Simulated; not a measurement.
Species: B+. Configuration: [He] 2s1 3s1 (not the ground configuration).

Method: non-relativistic Kohn-Sham, BLYP, spin-polarised, spherical densities, point nucleus; open shells are filled with parallel spins first; computed with a radial shooting solver on a logarithmic mesh with Libxc functionals.

Energy parts (eV):
part                     energy
total                  -646.688
kinetic                 645.292
electron-nucleus      -1430.239
Hartree                 231.025
exchange-correlation    -92.766

Orbitals (lengths in bohr, moments of r in powers of bohr; <r^-3> diverges for s and p1/2; r(max) is where P^2 peaks):
orbital  occ.  eigenvalue (eV)    <r^4>  r(max)     <r>  <r^-3>
1s up       1        -204.3530  0.05693  0.2099  0.3282       -
1s down     1        -203.5924  0.05679  0.2103  0.3286       -
2s up       1         -25.9954    17.64   1.359   1.640       -
3s up       1          -7.0720    834.2   4.214   4.592       -

The highest occupied level is 3s up at -7.072 eV. Virial ratio -V/T = 2.00216. Summed over all electrons, <r^2> = 27.28 bohr^2, which gives a Langevin (diamagnetic) susceptibility term of -21.6 x 10^-6 cm^3/mol. The spin density at the nucleus is 2.958 e/bohr^3 (1s 0.136, 2s 2.425, 3s 0.396), a Fermi contact field of 155 T. The density falls to 0.001 e/bohr^3 at r = 4.69 bohr. The electron density at the nucleus is 72.54 e/bohr^3.

Timing: the calculation behind this took 0.05 s of wall time on one thread (processor not recorded).
